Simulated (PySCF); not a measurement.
Orbital gap (eV) of eight compounds of closed-shell metals: PBE beside CAM-B3LYP, computed with PySCF for isolated molecules in the bases named; differences from unrounded values. The eight are the first of their class met in an unordered collection, after screening for sound electronic states; none was chosen by its value. Each molecule has one DFT geometry for both levels.

| molecule | basis | CAM-B3LYP |
|---|---|---|
| Al(OH)3(SH2) (AlH₅O₃S), SMILES S.[OH][Al]([OH])[OH] (of its parts, which are bonded in the computed structure), neutral, multiplicity 1 | def2-TZVP | 10.54 |
| Al(Me)2(PH2) (C₂H₈AlP), SMILES [CH3][Al]([CH3])[PH2] | def2-TZVP | 8.21 |
| GaFClBr, SMILES [Br][Ga]([F])[Cl] | def2-TZVPD | 9.19 |
| Al(H)(Cl)(NMe2) (C₂H₇AlClN), SMILES C[N](C)[AlH][Cl] | def2-TZVP | 8.32 |
| Mg(Br)(OSiH3) (BrH3MgOSi), SMILES [SiH3][O][Mg][Br] | def2-TZVP | 8.66 |
| Al(CF3)(H)(OH) (CH₂AlF₃O), SMILES [AlH]([C](F)(F)F)[OH] | def2-TZVP | 9.70 |
| Al2(mu-NH2)2(H)4 (Al2H8N2), SMILES [NH2][AlH2].[NH2][AlH2] (of the two monomers; the molecule is their bridged dimer), neutral, multiplicity 1 | def2-TZVP | 9.97 |
| C2H6AlFO2, SMILES [OH][Al]([F])[O]CC | def2-TZVP | 9.81 |

Q: Estimate the PBE values and say how PBE differs from CAM-B3LYP over the set. (An estimate is asked for; the answer gives what the named calculation found.)

A: 
| molecule | PBE | difference |
|---|---|---|
| Al(OH)3(SH2) (AlH₅O₃S), SMILES S.[OH][Al]([OH])[OH] (of its parts, which are bonded in the computed structure), neutral, multiplicity 1 | 5.29 | -5.25 |
| Al(Me)2(PH2) (C₂H₈AlP), SMILES [CH3][Al]([CH3])[PH2] | 4.21 | -4.00 |
| GaFClBr, SMILES [Br][Ga]([F])[Cl] | 4.72 | -4.46 |
| Al(H)(Cl)(NMe2) (C₂H₇AlClN), SMILES C[N](C)[AlH][Cl] | 4.06 | -4.26 |
| Mg(Br)(OSiH3) (BrH3MgOSi), SMILES [SiH3][O][Mg][Br] | 4.34 | -4.32 |
| Al(CF3)(H)(OH) (CH₂AlF₃O), SMILES [AlH]([C](F)(F)F)[OH] | 5.05 | -4.65 |
| Al2(mu-NH2)2(H)4 (Al2H8N2), SMILES [NH2][AlH2].[NH2][AlH2] (of the two monomers; the molecule is their bridged dimer), neutral, multiplicity 1 | 5.68 | -4.29 |
| C2H6AlFO2, SMILES [OH][Al]([F])[O]CC | 5.08 | -4.73 |
PBE lies below CAM-B3LYP in 8 and above it in 0 of the eight; the mean signed difference is -4.50 and the largest -5.25 eV.
